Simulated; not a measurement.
## Strength of the Sb–Si bond: SbH(CH3)(SiH3) → SbH(CH3) + SiH3

Species: SbH(CH3)(SiH3), singlet; SbH(CH3), doublet; SiH3 (silyl radical) `[SiH3]`, doublet. 

Shapes, held fixed at every level: PBE0-D4/def2-TZVP. Programs: an electronic-structure code. The zero-point and thermal change to 298 K, harmonic and unscaled (PBE0-D4/def2-TZVP), is -10.1 kJ/mol.

```tsv
level	kind	ΔH(298 K) (kJ/mol)	less CCSD(T)/def2-TZVPP	core time (sum over the molecules)
HF/def2-TZVPP	Hartree–Fock	+143.2	-92.7	–
PBE-D4/def2-TZVPP	GGA	+242.1	+6.2	16 s
r2SCAN-D4/def2-TZVPP	meta-GGA	+227.5	-8.4	31 s
B3LYP-D4/def2-TZVPP	global hybrid	+233.5	-2.4	24 s
wB97M-V/def2-TZVPP	range-separated hybrid	+242.6	+6.7	75 s
B2PLYP/def2-TZVPP	double hybrid	+228.8	-7.1	31 s
CCSD(T)/def2-TZVPP	coupled cluster or CI	+235.9	0.0	8.7 min
```

The highest level, CCSD(T)/def2-TZVPP, gives ΔH(298 K) = +235.9 kJ/mol; the levels span +143.2 to +242.6. The column of differences is taken from that level and isn't an error. Hartree–Fock misses the correlation of the pair that is broken and comes out low. No measured value is set beside it here. Open shells run unrestricted. For atoms past krypton def2 sets carry core potentials with scalar relativity. Outer-core shells of Sb are correlated in most correlated rows, in sets that cover them unevenly. Core time is wall time times threads, on shared x86 and Arm servers, and rough.

Run times: 21 timed runs behind this (inputs of 4 to 10 atoms) took 0.6 s to 1.7 min of wall time each (median 3.8 s), on 2 to 4 threads of AMD EPYC 7R13 or Arm Neoverse V2 (where recorded). Some hosts were shared with other jobs. The program was a development build.
